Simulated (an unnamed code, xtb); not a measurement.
PBE against B3LYP (VWN5) for C3H10Ga2 (SMILES CC[CH]([GaH2])[GaH2]), multiplicity 1. Each level is taken at its own relaxed geometries (xtb for GFN2-xTB; the unnamed code for the rest; where no basis is named, def2-TZVP; DFT functionals carry a dispersion term only where D3 is named).

The structure compared is the lowest at B3LYP (VWN5) among those that both levels reach and that pass the checks made (modes over 15 cm⁻¹, clear bonding, no singlet with degenerate open orbitals and, where defined, T1 under 0.022 for singlets or 0.03 for open shells and <S²> within 0.1 of the pure value). Its geometry at B3LYP (VWN5):

```xyz
15

C     -1.4018     0.6868    -1.3562
C     -0.3492    -0.3448    -0.9436
C      0.0444    -0.2645     0.5436
Ga     0.9361     1.4267     1.0779
Ga     1.1154    -1.8132     1.1837
H     -2.3127     0.5775    -0.7614
H     -1.6759     0.5797    -2.4087
H     -1.0333     1.7078    -1.2143
H     -0.7325    -1.3417    -1.1901
H      0.5415    -0.2138    -1.5659
H     -0.8385    -0.3095     1.1989
H      0.9069     1.9069     2.5771
H      1.7261     2.2622    -0.0023
H      1.7535    -2.8022     0.1350
H      1.3200    -2.0582     2.7264
```
Charge 0, spin multiplicity 1.

| quantity | GFN2-xTB | PBE | B3LYP (VWN5) | PBE − B3LYP (VWN5) |
|---|---|---|---|---|
| CC[CH]([GaH2])[GaH2] (Cs) above CC[CH]([GaH2])[GaH2] (C1) [another conformation, C–C–C–Ga torsions 67° against 64/168°] (kcal/mol) | - | 0.9 | 1.1 | -0.2 |
| mean C–C bond (Å) | 1.531 | 1.535 | 1.535 | -0.001 |
| mean C–Ga bond (Å) | 2.035 | 1.985 | 1.987 | -0.002 |
| mean C–H bond (Å) | 1.097 | 1.103 | 1.095 | +0.008 |
| mean Ga–H bond (Å) | 1.593 | 1.582 | 1.576 | +0.006 |
| highest mode (cm⁻¹) | 3026 | 3032 | 3080 | -49 |
| harmonic zero-point energy (kcal/mol) | 63.02 | 66.18 | 67.92 | -1.74 |

A dash: that level gave no like point that passes the checks.

Energy differences are electronic, without zero-point terms. The ab initio and DFT runs are restricted. Only some starts were tried; other isomers or loose complexes may lie lower. Modes are matched by rank, not by symmetry. 

B3LYP (VWN5) is itself an approximate functional, so these are differences between two approximations. Differences are taken before rounding.
The multiplicity was held at 1; other spin states were not compared, and one may lie lower.
Bonds are judged by distance (1.2 times the sum of covalent radii, 1.32 for bridging hydrogen, 1.5 where pieces are held stiffly; atoms across a flat four-ring of two O, N, S or halogen bridges, and doubly bridged s-block atoms, are not joined).
